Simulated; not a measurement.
PBE against CCSD(T) for [SiH2]+, multiplicity 2. Each level is taken at its own relaxed geometries (where no basis is named, def2-TZVP; correlated levels with the program's default frozen cores; DFT functionals carry a dispersion term only where D3 is named).

The structure compared is the lowest at CCSD(T) among those that both levels reach and that pass the checks made (modes over 15 cm⁻¹, clear bonding, no singlet with degenerate open orbitals and, where defined, T1 under 0.022 for singlets or 0.03 for open shells and <S²> within 0.1 of the pure value). Its geometry at CCSD(T):

```xyz
3

Si    -0.3659     0.0000     0.0000
H      0.3758     0.0000     1.2858
H      0.3758     0.0000    -1.2858
```
Charge +1, spin multiplicity 2.

| quantity | LDA/6-31G* | PBE | r2SCAN0 | MP2 | CCSD(T) | PBE − CCSD(T) |
|---|---|---|---|---|---|---|
| mean Si–H bond (Å) | 1.514 | 1.505 | 1.481 | 1.475 | 1.484 | +0.021 |
| highest mode (cm⁻¹) | 2168 | 2155 | 2289 | 2344 | 2267 | -113 |
| harmonic zero-point energy (kcal/mol) | 7.30 | 7.28 | 7.74 | 7.93 | 7.67 | -0.39 |

The ab initio and DFT runs are unrestricted. Only some starts were tried; other isomers or loose complexes may lie lower. Modes are matched by rank, not by symmetry. 

CCSD(T) is a level with limits of its own, so these are differences from it and not errors. Differences are taken before rounding.
Like structures have the same bonds, angles within 12° and torsions within 30°; open shells and d-metal species must also agree within 0.045 Å and 12 % in the top mode, and such a diatomic may not be both longer by over 0.015 Å and stiffer by over 3 % at one level, to screen out the grossest mismatches of electronic state.
Bonds are judged by distance (1.2 times the sum of covalent radii, 1.32 for bridging hydrogen, 1.5 where pieces are held stiffly; atoms across a flat four-ring of two O, N, S or halogen bridges, and doubly bridged s-block atoms, are not joined).
